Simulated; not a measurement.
Q: These are the eigenvalues of the occupied orbitals of an atom or ion with whole-number occupations (eV). Calculated with a radial shooting solver on a logarithmic mesh with Libxc functionals: Dirac Kohn-Sham, PBE, spin-unpolarised, spherical densities, finite nucleus; Fermi nuclear charge, rms radius of each element as measured or else 0.836 A^(1/3) + 0.57 fm.

| orbital | eigenvalue |
|---|---|
| 1s1/2 | -97535.46 |
| 2s1/2 | -21168.47 |
| 2p1/2 | -20561.08 |
| 2p3/2 | -18078.11 |
| 3s1/2 | -8012.266 |
| 3p1/2 | -7764.858 |
| 3p3/2 | -7140.401 |
| 3d3/2 | -6779.587 |

Which element is it, and in what charge state? The configuration may be excited. Open shells, if any, fill j = l - 1/2 first.

A: Z = 84, polonium, charge +62: Po62+ in [Ar] 3d4. The list shows which subshells hold electrons but not how many an open one holds; the 1s level, -3584.4 hartree, gives Z - s = 84.7 by -(Z - s)^2/2, which with screening and relativity narrows Z to a few neighbours, and the depths of the outer levels then fix element, charge and occupations together.

Cost: the run behind this took 0.07 s (wall time) on one thread (processor not recorded).
